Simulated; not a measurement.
The gradient vanishes at this geometry of F2H2Si2.

```xyz
6

Si     1.0453    -0.2367     0.3651
Si    -1.0422     0.1638    -0.4115
F     -2.0509     1.1313     0.4128
F      1.9580     0.9818     0.9265
H      1.8326    -0.8741    -0.7530
H     -1.7428    -1.1662    -0.5399
```
Charge 0, spin multiplicity 1.

### Question
Is this stationary point a minimum or a saddle point for PBE/def2-TZVP, restricted? Give the evidence from the Hessian.

### Answer
Minimum. Harmonic wavenumbers (cm⁻¹): 82, 185, 202, 376, 393, 514, 762, 763, 828, 866, 2092, 2096. Another start of this set ends 10.3 kcal/mol lower at this level (F[Si](F)=[SiH2]; Cs).
